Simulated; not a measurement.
Calculated with an electronic-structure code (gas phase, PBE0-D4/def2-TZVP geometries, no zero-point term in ΔE). CCSD(T)/CBS adds triple-zeta CCSD(T) − MP2 to the extrapolated MP2 energy (def2 sets, frozen cores). Functionals use def2-TZVPP. For Ga outer-core shells are correlated without core-valence functions, which leaves a few kJ/mol of doubt a bond. Scalar relativity is left out up to krypton. Each species was taken in one conformer, which may not be the lowest. Close contacts that the SMILES don't draw, and that count in the energies: Ga···Cl 2.80 Å in `ClC(Cl)[CH2][GaH2]`.

`ClC(Cl)[CH2][GaH2]` + `CN1BC1` → `[GaH2][N]1BC1` + `CCC(Cl)Cl`  (formal exchange of groups at a Ga–C bond)

CCSD(T)/CBS gives -91.3 kJ/mol.

Problem. Another level gave -88.2 kJ/mol. Which?
A. r2SCAN-D4/def2-TZVPP
B. LDA (SPW92)/def2-TZVPP
C. MP2/def2-TZVPP
D. PBE0-D4/def2-TZVPP

Solution. A. r2SCAN-D4 -88.2, MP2/def2-TZVPP -95.8, PBE0-D4 -84.1, LDA (SPW92) -72.0 kJ/mol.

Largest T1 diagnostic among the species: 0.014.

From BLYP to BHLYP (50 % exact exchange), in def2-TZVPP and without D4, ΔE moves by −10.5 kJ/mol. In def2-TZVPP, CCSD(T) changes the Hartree–Fock value by +18.2 kJ/mol (the triples alone add +3.0 kJ/mol) and MP2 changes it by +16.0 kJ/mol. Leaving LDA and LC-ωPBE aside and taking each functional with its dispersion term where it has one, the values, not all of them listed here, spread over 17.0 kJ/mol, from BHLYP-D4 to PBE-D4. LDA lies +7.9 kJ/mol from PBE without D4.

CCSD(T)/CBS has its own doubt, a few kJ/mol and more with outer-core shells, so smaller differences from it don't rank the levels.

Wall times of runs on species here (9 to 11 atoms): PBE-D4/def2-TZVPP single point (4 runs), 2.3 to 4 s each; PBE0-D4/def2-TZVPP single point (4 runs), 2.2 to 6.5 s each; PBE0-D4/def2-TZVP relaxation (4 runs), 12 to 68 s each; PBE0-D4/def2-TZVP vibrational analysis (4 runs), 1.7 to 4.3 min each. They ran on 2 to 4 threads of Arm Neoverse V1 or Arm Neoverse V2. The hosts were shared with other jobs. The program was a development build.
